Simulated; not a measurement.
System: TiO, net charge 0, triplet state. SMILES: [O]=[Ti]
Geometry: optimised at B3LYP-D3(BJ)/def2-TZVP.

Property: vertical ionisation energy (to the doublet state of charge +1; each state is the SCF solution reached for its spin; the UHF <S^2> is 1.23 for the doublet (pure: 0.75); for the doublet T1 is 0.116; for the triplet T1 is 0.046), in eV. Conventions: valence correlation only, UHF/UKS for unpaired electrons, spin-orbit terms neglected. The frozen core is the preceding noble-gas configuration, with the filled d and f shells of earlier blocks. No relativistic terms. CBS(X,Y): correlation extrapolated as X^-3; Hartree-Fock from the larger set. [CCSD(T)-MP2]/basis is that difference in the basis named.

```json
[
 {"level": "SVWN5/def2-TZVPD", "program": "unnamed code", "vertical ionisation energy (eV)": "7.14"},
 {"level": "B3LYP/def2-TZVPD", "program": "unnamed code", "vertical ionisation energy (eV)": "7.06"},
 {"level": "wB97M-V/def2-TZVPD", "program": "unnamed code", "vertical ionisation energy (eV)": "6.77"},
 {"level": "wB97X-V/def2-TZVPD", "program": "unnamed code", "vertical ionisation energy (eV)": "[?]"},
 {"level": "MP2/def2-TZVPPD", "program": "unnamed code", "vertical ionisation energy (eV)": "[?]"},
 {"level": "MP2/def2-QZVPPD", "program": "unnamed code", "vertical ionisation energy (eV)": "8.04"},
 {"level": "MP2/CBS(def2-TZVPPD,def2-QZVPPD)", "program": "unnamed code", "vertical ionisation energy (eV)": "[?]"},
 {"level": "RI-MP2/def2-QZVPPD", "program": "unnamed code", "vertical ionisation energy (eV)": "8.04"},
 {"level": "SCS-MP2/def2-SVPD", "program": "unnamed code", "vertical ionisation energy (eV)": "[?]"},
 {"level": "CCSD/def2-TZVPPD", "program": "unnamed code", "vertical ionisation energy (eV)": "6.63"},
 {"level": "CCSD/def2-QZVPPD", "program": "unnamed code", "vertical ionisation energy (eV)": "6.65"},
 {"level": "CCSD/CBS(def2-TZVPPD,def2-QZVPPD)", "program": "unnamed code", "vertical ionisation energy (eV)": "6.67"},
 {"level": "CCSD(T)/def2-SVPD", "program": "unnamed code", "vertical ionisation energy (eV)": "6.63"},
 {"level": "RI-MP2/CBS(def2-TZVPPD,def2-QZVPPD)+[CCSD(T)-MP2]/def2-SVPD", "program": "unnamed code", "vertical ionisation energy (eV)": "6.88"},
 {"level": "CCSD(T)/CBS(def2-TZVPPD,def2-QZVPPD)", "program": "unnamed code", "vertical ionisation energy (eV)": "[?]"}
]
```

Q: What belongs in the gaps?

A: 
- wB97X-V/def2-TZVPD, vertical ionisation energy (eV): 6.72
- MP2/def2-TZVPPD, vertical ionisation energy (eV): 7.99
- MP2/CBS(def2-TZVPPD,def2-QZVPPD), vertical ionisation energy (eV): 8.09
- SCS-MP2/def2-SVPD, vertical ionisation energy (eV): 7.72
- CCSD(T)/CBS(def2-TZVPPD,def2-QZVPPD), vertical ionisation energy (eV): 6.78
